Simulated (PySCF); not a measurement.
Al2(mu-Br)2(H)4 (Al2Br2H4), SMILES [AlH2][Br].[Br][AlH2] (of the two monomers; the molecule is their bridged dimer), neutral, multiplicity 1.

Coordinates come from a PBE0-D3(BJ)/def2-SVP optimisation. The isomer is the one that the SMILES or the coordinates give; other isomers of the formula were not compared.

Two levels are set side by side: TDA-PBE/def2-SVPD (PySCF) and TDA-CAM-B3LYP/def2-SVPD (PySCF). Vertical, same geometry. The lowest singlet is HOMO→LUMO 100 % with PBE and HOMO→LUMO 90 % with the other functional; states are paired by order. Differences are taken from unrounded values.

| quantity | TDA-CAM-B3LYP |
|---|---|
| lowest singlet excitation (eV) | 6.28 |
| lowest triplet excitation (TDA) (eV) | 5.94 |

### Question
What does TDA-PBE give, and how far is it from TDA-CAM-B3LYP? (Estimate from the structure and the level; the computed values follow.)

### Answer

| quantity | TDA-PBE | TDA-PBE minus TDA-CAM-B3LYP |
|---|---|---|
| lowest singlet excitation (eV) | 5.17 | -1.11 |
| lowest triplet excitation (TDA) (eV) | 4.99 | -0.95 |

Functionals without exact exchange tend to place singlet excitations lower, as here. Differences between two approximate levels are no errors against the true value.

Rough cost on one machine, each run with all the roots and properties that it gave: TDA-CAM-B3LYP against TDA-PBE about 5 times.
